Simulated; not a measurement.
Results of a calculation; reference values are marked as such.
Br5+, configuration [Ar] 3d10 4s2 4p(up 0, down 0). Level of theory: non-relativistic Kohn-Sham, BLYP, spin-polarised, spherical densities, point nucleus (a radial shooting solver on a logarithmic mesh with Libxc functionals).

Radial electron density D(r) = 4 pi r^2 rho(r):

```
   r/bohr * D(r) (the largest magnitude, 51.1, reaches the edge; | marks zero)
 0.004668 |     *
 0.005305 |       *
 0.006029 |         *
 0.006853 |           *
 0.007851 |             *
 0.008923 |                *
  0.01014 |                   *
  0.01162 |                       *
  0.01321 |                           *
  0.01501 |                               *
  0.01706 |                                   *
  0.01954 |                                      *
  0.02221 |                                         *
  0.02525 |                                            *
  0.02892 |                                             *
  0.03287 |                                             *
  0.03736 |                                            *
  0.04246 |                                          *
  0.04865 |                                        *
  0.05529 |                                      *
  0.06284 |                                     *
    0.072 |                                      *
  0.08183 |                                        *
    0.093 |                                            *
   0.1057 |                                                 *
   0.1211 |                                                     *
   0.1376 |                                                      *
   0.1564 |                                                    *
   0.1792 |                                               *
   0.2037 |                                         *
   0.2315 |                                  *
   0.2631 |                              *
   0.3015 |                             *
   0.3426 |                                *
   0.3894 |                                   *
   0.4461 |                                    *
   0.5071 |                                   *
   0.5763 |                               *
    0.655 |                         *
   0.7504 |                 *
   0.8529 |           *
   0.9694 |       *
    1.111 |    *
    1.262 |   *
    1.435 |  *
     1.63 | *
    1.868 |*
    2.123 |*
    2.413 *
    2.765 *
    3.142 *
    3.571 *
    4.059 *
     4.65 *
```

D(r) has 3 maxima, at r = 0.0311, 0.137, 0.453 bohr, and minima at 0.0639, 0.290 bohr, inside which lie 2.08, 11.09 electrons.

Timing: the calculation behind this took 0.13 s of wall time on one thread (processor not recorded).
